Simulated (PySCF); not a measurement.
Structure problem from calculated spectra and properties.

Elements present: C, H, N, O and Si. Monoisotopic mass: 163.0485 u.

* 13C NMR: chemical shifts (computed TMS as zero) by class: 213.8 (1 C), 41.6 (1 C), 28.1 (1 C), 18.2 (1 C) ppm [GIAO PBE0/pcSseg-1]
* NMR, other nuclei: isotropic shieldings of nuclei other than C and H, by class: 244 (1 N), -350 (1 O), 303 (1 O), 373 (1 Si), 396 (1 Si) ppm [GIAO PBE0/pcSseg-1]
* Dipole: 2.57 D [PBE0/pcSseg-1]
* 1H NMR: chemical shifts (computed TMS as zero) by class: 5.34 (1 H), 5.20 (3 H), 2.17 (1 H), 2.15 (3 H), 1.64 (1 H), 0.98 (1 H), 0.75 (1 H), 0.66 (2 H) ppm [GIAO PBE0/pcSseg-1]
* Rotational structure: rotational constants A, B, C: 2.529, 0.422, 0.382 GHz [GFN2-xTB]

Gas-phase values; electronic properties from PySCF, density fitting. Levels stand in brackets. One conformer (not necessarily the lowest) at the GFN2-xTB geometry, without solvent, vibrations or thermal averaging. GFN2-xTB frequencies show an imaginary mode (39i cm⁻¹), so this geometry is no minimum at that level. NMR classes are plain means over equivalent atoms (diastereotopic ones count apart unless rotation or inversion swaps them), as if these changed places fast.

**Question.** Which formula fits the mass and the elements?

**Answer.** C4H13NO2Si2 (calculated 163.0485). No other formula that holds each of these elements comes within 0.0003 u with a fitting electron parity and a possible valence count.

**Question.** What is the compound? Reason from the data.

**Answer.** Numbering: `[CH3:1][C:2](=[O:3])[CH2:4][CH2:5][Si@H:6]([NH2:7])[O:8][SiH3:9]`. Its formula, C4H13NO2Si2, gives 1 degree of unsaturation: 0 rings and 1 π bond in the structure found. 4 carbons fall into 4 classes; from least to most shielded: ketone carbonyl carbon [C2] (213.8 ppm), sp3 carbon next to a carbonyl [C4] (41.6 ppm), methyl carbon next to a carbonyl [C1] (28.1 ppm), sp3 carbon bound to silicon [C5] (18.2 ppm). Hydrogen classes from least to most shielded: 1 H on an oxygen-bound silicon, Si6 (5.34 ppm), 3 H on an oxygen-bound silicon, Si9 (5.20 ppm), 1 H on an sp3 carbon next to a carbonyl, C4 (2.17 ppm), 3 H on a methyl carbon next to a carbonyl, C1 (2.15 ppm, a mean of values up to 0.5 ppm apart in this geometry), 1 H on an sp3 carbon next to a carbonyl, C4 (1.64 ppm), 1 H on an sp3 carbon bound to silicon, C5 (0.98 ppm), 1 H on an sp3 carbon bound to silicon, C5 (0.75 ppm), 2 H on a silicon-bound nitrogen, N7 (0.66 ppm). The other shieldings belong to: 244 ppm, silicon-bound nitrogen [N7]; -350 ppm, ketone oxygen [O3]; 303 ppm, siloxane oxygen [O8]; 373 ppm, oxygen-bound silicon [Si6]; 396 ppm, oxygen-bound silicon [Si9]. The optimised geometry has point group C1 and is an asymmetric top. Structure: `[Si@H](O[SiH3])(N)CCC(=O)C`. Computed isomers that give other values at the same levels: `C=C(C[Si@@H](O)N[SiH3])OC` (13C chemical shifts (computed TMS as zero) by class: 168.9 (1 C), 84.3 (1 C), 56.0 (1 C), 30.1 (1 C) ppm); `NC(=O)[SiH2][C@H]([SiH3])CCO` (13C chemical shifts (computed TMS as zero) by class: 179.8 (1 C), 72.5 (1 C), 33.1 (1 C), 5.9 (1 C) ppm); `O[Si@@H](OC[SiH3])[C@H]1CCN1` (13C chemical shifts (computed TMS as zero) by class: 54.1 (1 C), 51.9 (1 C), 49.9 (1 C), 20.7 (1 C) ppm). The assignments are read from this structure; whether some other isomer fits the data as well wasn't checked. The mirror image fits equally.

Time and hardware: 4 timed runs behind this (PBE0/pcSseg-1 NMR shielding; inputs of 22 atoms) needed 60 to 94 s of wall time each, on one thread of various AMD EPYC, Arm Neoverse and Intel Xeon processors. The hosts were shared with other jobs, which can slow a run.
